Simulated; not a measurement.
**Worked example: C2H6AlBr + Cd(CH3)2 → C3H9Al + Cd(CH3)Br**

Gas-phase species: C2H6AlBr `C[CH2][AlH][Br]`, singlet; Cd(CH3)2 (dimethylcadmium), singlet; C3H9Al `C[CH2][AlH][CH3]`, singlet; Cd(CH3)Br, singlet. The partners trade Br for CH3: Al–Br and Cd–CH3 bonds give way to Al–CH3 and Cd–Br.

Shapes, held fixed at every level: PBE0-D4/def2-TZVP. Flexible molecules stand in one conformer, not always the lowest. Programs: an electronic-structure code. Electronic energies: no zero-point or thermal term.

At CCSD(T)/def2-TZVPP; 1 Eh = 2625.50 kJ/mol:

| species | energy (Eh) |
| --- | --- |
| C2H6AlBr | -2894.445642 |
| Cd(CH3)2 | -247.221031 |
| C3H9Al | -361.506676 |
| Cd(CH3)Br | -2780.158923 |

Task: Work out ΔE of the reaction at this level.

Result: 
1. Products less reactants: (-361.506676) + (-2780.158923) − [(-2894.445642) + (-247.221031)] = 0.001074 Eh = +2.8 kJ/mol.

Other levels give -8.4 (wB97X-V/def2-TZVPP) to +10.3 kJ/mol (MP2/def2-TZVPP). No measured value is set beside it here. For atoms past krypton def2 sets carry core potentials with scalar relativity. Relativity is left out for Br. Outer-core shells of Br, Cd are correlated, in sets that cover them unevenly. The levels disagree on the sign, so it isn't settled. The median of the other correlated levels is -6.7 kJ/mol. That is about zero within the method's error.

Run times: 27 timed runs behind this (inputs of 6 to 13 atoms) took 1.9 s to 2 min of wall time each (median 3.7 s), on 2 to 4 threads of Intel Xeon at 2.8 GHz (where recorded). Of these: wB97X-V/def2-TZVPP single point (4 runs), 3.3 to 5.5 s each; PBE0-D4/def2-TZVP vibrational analysis (3 runs), 34 s to 2 min each. Each time covers all that its run computed. Some hosts were shared, so the times are rough. The program was a development build.
